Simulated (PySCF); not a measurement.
## Field gradients at the hydrogen positions

Species: C9H7PS.
Z-matrix (Å and degrees, GFN2-xTB geometry), rows numbered from 1:
```
C 
C   1  1.3850
C   2  1.3821  1  120.34
C   3  1.3942  2  120.43  1     0.17
C   4  1.4630  3  121.64  2   179.88
C   5  1.3612  4  123.24  3   -28.74
S   6  1.7110  5  117.82  4   179.98
C   7  1.7148  6   94.56  5    -0.29
P   8  1.7010  7  118.78  6     0.33
C   4  1.3936  3  118.70  2    -0.65
C  10  1.3810  4  120.74  3     0.67
H   1  1.0798  2  120.13  3   179.95
H   2  1.0804  1  119.97  3  -179.75
H   3  1.0801  2  119.72  1  -178.64
H   6  1.0755  5  125.54  4    -1.88
H   8  1.0756  7  116.57  6  -179.65
H  10  1.0822  4  118.98  3  -179.81
H  11  1.0801  1  120.07  2   179.82
```

Level: PBE0/pcSseg-1 (PySCF, non-relativistic); Q(2H) = 0.00286 b; rigid geometry, the same for H and D, with no vibrational averaging.

Task: Rank these positions by the coupling χzz of a deuteron there, largest first.
A. H17 (aromatic hydrogen)
B. H14 (aromatic hydrogen)
C. H15 (aromatic hydrogen)

Result: C (226 kHz), B (219 kHz), A (214 kHz).

Task: What are Vzz, η and χzz (234.96 MHz × Q × Vzz) at all hydrogens?

Result: 
```json
{"atom": "H12", "bonded to": "C1", "bond length (Å)": "1.080", "Vzz (au)": "0.3279", "η": "0.06", "χzz (kHz)": "220"}
{"atom": "H13", "bonded to": "C2", "bond length (Å)": "1.080", "Vzz (au)": "0.3264", "η": "0.06", "χzz (kHz)": "219"}
{"atom": "H14", "bonded to": "C3", "bond length (Å)": "1.080", "Vzz (au)": "0.3264", "η": "0.07", "χzz (kHz)": "219"}
{"atom": "H15", "bonded to": "C6", "bond length (Å)": "1.075", "Vzz (au)": "0.3368", "η": "0.09", "χzz (kHz)": "226"}
{"atom": "H16", "bonded to": "C8", "bond length (Å)": "1.076", "Vzz (au)": "0.3414", "η": "0.09", "χzz (kHz)": "229"}
{"atom": "H17", "bonded to": "C10", "bond length (Å)": "1.082", "Vzz (au)": "0.3185", "η": "0.09", "χzz (kHz)": "214"}
{"atom": "H18", "bonded to": "C11", "bond length (Å)": "1.080", "Vzz (au)": "0.3267", "η": "0.06", "χzz (kHz)": "220"}
```

Task: Give the 2H NMR doublet splittings at H18 for a magnetic field along the z, y and x axes of the gradient: 3χ/2, 3χ(1 + η)/4, 3χ(1 − η)/4.

Result: With |χ| = 219.5 kHz and η = 0.060: 329, 175 and 155 kHz, to first order and without motion.

The structure is a single GFN2-xTB conformer in the gas phase; no vibrational or solvent corrections. GFN2-xTB bond lengths can be off by several hundredths of an ångström, more for odd bonds, and the gradients follow them. With so small a basis the couplings can be 20 % off.

The run behind these numbers computed NMR shieldings as well. Rough CPU time on one thread of a shared machine: about 2.6 min (with the writing of density and orbital grids).

Timing: the PBE0/pcSseg-1 NMR shielding run behind this (18 atoms in its input) took 3.2 min of wall time on one thread (processor not recorded).
